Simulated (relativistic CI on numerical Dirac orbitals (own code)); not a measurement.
# Fm⁴⁺ (5f10) in a crystal field

Calculated by Dirac-Coulomb-Breit CI, orbitals from a KLI potential per configuration, model QED (radiative potential, 1s self-energy scaled to tabulated hydrogen-like ionisation energies), valence Slater integrals scaled by 0.8, one configuration in a parametric crystal field (own radial code).

Field parameters in Wybourne normalisation; cubic f-shell fields have B⁴₄ = √(5/14) B⁴₀ and B⁶₄ = −√(7/2) B⁶₀. The field is a parameter set, without covalency.

S is read from ⟨S²⟩ = S(S + 1).

Powder χT (cm³ K mol⁻¹) by Van Vleck's formula, with temperature-independent terms:

```csv
Field,2 K,5 K,10 K,20 K,50 K,100 K,200 K,300 K
"C2v, B20 = 2260, B22 = 1180, B40 = 2160, B42 = 300, B44 = -700, B60 = 2500, B62 = 690, B64 = 500, B66 = -1790 cm⁻¹",1.89,4.62,7.74,9.9,11,11.5,12.1,12.5
"D3d, B20 = 40, B40 = 4650, B43 = 2730, B60 = 2400, B63 = 2010, B66 = -2560 cm⁻¹",8.7,8.78,8.91,9.16,9.84,10.6,11.4,12
"D3d, B20 = 4230, B40 = 3840, B43 = -3970, B60 = 1460, B63 = 1220, B66 = 2630 cm⁻¹",11.3,11.3,11.4,11.4,11.6,11.9,12.3,12.5
"D3h, B20 = 820, B40 = -50, B60 = -860, B66 = 440 cm⁻¹",8.63,8.9,9.33,10.1,11.5,12.5,13,13.1
"D3h, B20 = 2510, B40 = -3140, B60 = -290, B66 = 300 cm⁻¹",5.22,8.56,10.1,11,12,12.6,13,13.1
"Oh, B40 = -8800, B60 = 2590 cm⁻¹",1.09,2.73,5.3,8.39,10.9,11.6,12,12.2
```

(1) For D3h, B20 = 2510, B40 = -3140, B60 = -290, B66 = 300 cm⁻¹: what effective moment follows at 300 K?

## Answers

(1) μ_eff = √(8χT) = 10.25 μB. The LS value g√(J(J + 1)) of the free ion's 5I_8 level is 10.61 μB. The level holds only 73 % of that term, so intermediate coupling accounts for much of any difference.
